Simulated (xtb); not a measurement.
Species: CH5AlB, SMILES `[BH2][Al-][CH3]` (charge -1, multiplicity 3).

Question: Give a relaxed geometry from xtb 6.7.1 with GFN2-xTB.

Answer: Several could match; the one computed here: the end point of this relaxation (other conformers can exist; outside a Z-matrix the atoms follow the SMILES, hydrogens last).
Z-matrix (Å, degrees):
```
Al
B 1 1.9944
H 2 1.2121 1 129.35
H 2 1.2201 3 113.13 1 -179.75
C 1 2.1162 2 119.91 3 -0.26
H 5 1.1029 1 111.93 2 6.78
H 5 1.1051 6 105.13 1 124.13
H 5 1.1051 6 105.14 7 110.41
```
